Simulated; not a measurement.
Harmonic frequencies (cm⁻¹) at PBE0-D4/def2-TZVP from the program: 135, 237, 269, 352, 435, 496, 517, 613, 650, 739, 812, 912, 987, 1005, 2240, 2257, 2697, 3648.

Each molecule was computed in one conformer, which needn't be the lowest.

(1) Which molecule is it?
A. `NC(=O)S`
B. `BC(F)F`
C. `SP1N[SiH2]1`
D. `[SiH3][S][SbH][SiH3]`

Answers

(1) C.

Wall times of runs on species here: PBE0-D4/def2-TZVP vibrational analysis (4 runs), 62 s to 5.6 min each. They ran on 2 to 4 threads of Arm Neoverse V1 or Arm Neoverse V2 (where recorded). Some shared hosts; development build.
